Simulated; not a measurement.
Correlation energies from several functionals, in hartree. Species: Cd [Kr] 4d10 5s2; S+ [Ne] 3s2 3p3; C2+ [He] 2s2; Ne8+ [He]. All-electron calculation, non-relativistic Kohn-Sham, r2SCAN, spin-polarised, spherical densities, point nucleus; meta-GGA in the generalised Kohn-Sham scheme. Program: a radial shooting solver on a logarithmic mesh with Libxc functionals. Every spin shell is full or empty, so the densities are truly spherical. Functionals are evaluated on that one density, not self-consistently.

functional,Cd,S+,C2+,Ne8+
PW92,-4.5516,-1.1570,-0.27396,-0.20198
Wigner,-2.5602,-0.69827,-0.19951,-0.10936
Chachiyo,-4.4904,-1.1336,-0.26811,-0.19944
PBE,-2.5361,-0.54225,-0.096318,-0.047828
PBEsol,-2.8717,-0.63620,-0.11837,-0.061904
LYP,-2.4248,-0.58827,-0.11431,-0.050298
PW91,-2.7390,-0.59710,-0.10905,-0.061596
OP (B88),-2.3504,-0.56365,-0.12170,-0.076713
TPSS,-2.5390,-0.54813,-0.097988,-0.048770
revTPSS,-2.5715,-0.56244,-0.10299,-0.050824
B95,-3.0781,-0.63040,-0.11666,-0.074344
Tao-Mo,-2.4489,-0.49595,-0.074640,-0.033215

Timing: 4 timed runs behind this took 0.05 to 0.18 s of wall time each, on one thread (processor not recorded).
